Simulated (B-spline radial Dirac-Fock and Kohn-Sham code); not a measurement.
## Magnetic form factor of the 6d shell of Fm⁺

System: fermium as Fm⁺, 1s2 2s2 2p6 3s2 3p6 3d10 4s2 4p6 4d10 4f14 5s2 5p6 5d10 5f10 6s2 6p6 6d2 7s1 (an excited configuration).

Method: relativistic Hartree-Fock (Dirac-Fock) wave functions, averaged over the configuration. Computed with an atomic code on a B-spline grid. ⟨j_K⟩ is the integral of the 6d radial density with the spherical Bessel function j_K(4πsr), s = sin θ/λ.

```tsv
s (Å⁻¹)	⟨j0⟩	⟨j2⟩	⟨j4⟩
0	1.0000	0.0000	0.0000
0.05	0.8688	0.0508	0.0012
0.1	0.5721	0.1504	0.0142
0.15	0.2823	0.2146	0.0449
0.2	0.0903	0.2165	0.0803
0.25	-0.0039	0.1771	0.1047
0.3	-0.0344	0.1246	0.1125
0.35	-0.0329	0.0766	0.1063
0.4	-0.0195	0.0401	0.0917
0.45	-0.0048	0.0158	0.0736
0.5	0.0067	0.0017	0.0553
0.6	0.0169	-0.0064	0.0256
0.7	0.0151	-0.0023	0.0078
0.8	0.0090	0.0036	-0.0001
0.9	0.0031	0.0074	-0.0018
1	-0.0005	0.0085	-0.0005
1.1	-0.0020	0.0076	0.0017
1.2	-0.0018	0.0057	0.0036
1.4	0.0004	0.0018	0.0051
1.6	0.0023	-0.0003	0.0042
```

Radial moments of the shell: ⟨r²⟩ = 7.666, ⟨r⁴⟩ = 104.4, ⟨r⁶⟩ = 2333 in powers of bohr.
